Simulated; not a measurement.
CH6O2SiZn, SMILES `C[O][Zn][O][SiH3]`. Charge 0, multiplicity 1.

```xyz
11

C     1.578    2.083    1.223
O     0.772    1.037    1.694
Zn    0.058   -0.236    0.712
O    -0.688   -1.602   -0.098
Si   -1.571   -2.008   -1.398
H     1.056    2.732    0.507
H     2.500    1.728    0.744
H     1.869    2.704    2.076
H    -2.132   -3.372   -1.206
H    -0.742   -2.008   -2.638
H    -2.701   -1.058   -1.616
```

(1) List the harmonic frequencies (cm⁻¹, unscaled) at PBE0-D4/def2-TZVP. (Estimate.)

Answers

(1) Computed: 10i, 16, 53, 89, 114, 169, 236, 457, 640, 724, 732, 954, 959, 993, 1056, 1140, 1172, 1197, 1480, 1495, 1495, 2184, 2194, 2219, 2988, 3040, 3074.

Wall-clock time of a run on this molecule: PBE0-D4/def2-TZVP vibrational analysis, 61 s. It ran on one NVIDIA H100 GPU, with 2 threads of AMD EPYC 7R13. Shared host and GPU; development build.
